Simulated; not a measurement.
The same ligand exchange along the group B, Al, Ga, In.

Isolated molecules relaxed with PBE0-D4/def2-TZVP; ΔE leaves out vibrations. CBS: MP2 limit from def2 TZ/QZ plus the TZ coupled-cluster correction, frozen cores. This one scheme is used for every species. DFT in def2-TZVPP. Elements past krypton have def2 core potentials. For Ga, In outer-core shells are correlated without core-valence functions, which leaves a few kJ/mol of doubt a bond. Scalar relativity is left out up to krypton. One conformer a species, not always the lowest.

| reaction | CCSD(T)/CBS(def2) (eV) |
| --- | --- |
| `COB(F)F` + CH₃NH₂ → `CNB(F)F` + CH₃OH | 0.12 |
| `C[O][Al]([F])[F]` + CH₃NH₂ → `C[NH][Al]([F])[F]` + CH₃OH | ? |
| `C[O][Ga]([F])[F]` + CH₃NH₂ → `C[NH][Ga]([F])[F]` + CH₃OH | 0.00 |
| `C[O][In]([F])[F]` + CH₃NH₂ → `C[NH][In]([F])[F]` + CH₃OH | 0.01 |

**Question.** Fill in the missing values. (An estimate is asked.)

**Answer.** The calculation gave: `C[O][Al]([F])[F]` + CH₃NH₂ → `C[NH][Al]([F])[F]` + CH₃OH: +0.38 eV.

Largest T1 diagnostic: 0.017, for `C[O][In]([F])[F]`.

Wall times of runs on species here (6 to 9 atoms): PBE0-D4/def2-TZVPP single point (10 runs), 1.1 to 7 s each; PBE0-D4/def2-TZVP vibrational analysis (10 runs), 25 s to 5.2 min each. They ran on 2 to 4 threads of Arm Neoverse V1 or Arm Neoverse V2 (where recorded). Some hosts were shared, so the times are rough. The program was a development build.
